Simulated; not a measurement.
A run on CH8AlBSi, SMILES `C[BH][AlH][SiH3]` with other settings.

```yaml
crystal:
  periodic: [false, false, false]
  atoms:
    - {symbol: C, position_ang: [-2.174414, 0.951657, -0.317550]}
    - {symbol: B, position_ang: [-1.175922, 0.479230, 0.781191]}
    - {symbol: Al, position_ang: [0.270309, -1.065927, 0.610669]}
    - {symbol: Si, position_ang: [2.500343, -0.663372, -0.366214]}
    - {symbol: H, position_ang: [-1.674233, 1.837152, -0.749415]}
    - {symbol: H, position_ang: [-2.369082, 0.268955, -1.145836]}
    - {symbol: H, position_ang: [-3.120720, 1.330317, 0.079726]}
    - {symbol: H, position_ang: [-1.179635, 1.127991, 1.799054]}
    - {symbol: H, position_ang: [-0.014472, -2.552283, 1.122256]}
    - {symbol: H, position_ang: [2.739825, 0.762849, -0.732580]}
    - {symbol: H, position_ang: [2.680078, -1.465918, -1.613470]}
    - {symbol: H, position_ang: [3.594823, -1.065750, 0.566170]}
basis:
  gaussian: {orbitals: ANO-RCC-VTZP}
total_charge: 1
magnetization: {spin_polarized: false, initial_magnetization: 1}
hamiltonian: {xc: {name: r2SCAN}}
```

```sh
$ dft run in.yaml --threads 2 --pin off --events-out ev --progress --plain --max-ram 4352MiB
```

Shortened log:

```
Functional definition: r2SCAN
1659 factors; their error is unknown
mean field evaluation 1: about -16322.6269 eV, gradient 7.1e1 eV
mean field evaluation 2: about -16237.9538 eV, gradient 1.3e2 eV
mean field evaluation 4: about -16332.6931 eV, gradient 2.7e1 eV
mean field evaluation 8: about -16336.0459 eV, gradient 7.7e-1 eV
mean field evaluation 16: about -16336.0164 eV, gradient 6.8e-3 eV
mean field -16336.01636557 eV, -600.3375284850 hartree, gradient 2.6e-5 eV, S^2 0.750000; 4 other end points of the search recorded, 0 dependent functions left out
reference -16336.01638533 eV, -600.3375292114 hartree; 23, 22 occupied and 217, 218 virtual orbitals, 1659 factors
Total energy: -16336.01638533 eV, -600.3375292114 hartree
Relativity: scalar
```

Hardware: 2 threads of an AMD EPYC 7571 on a shared host. Wall time 110 s, peak host memory 0.79 GiB.
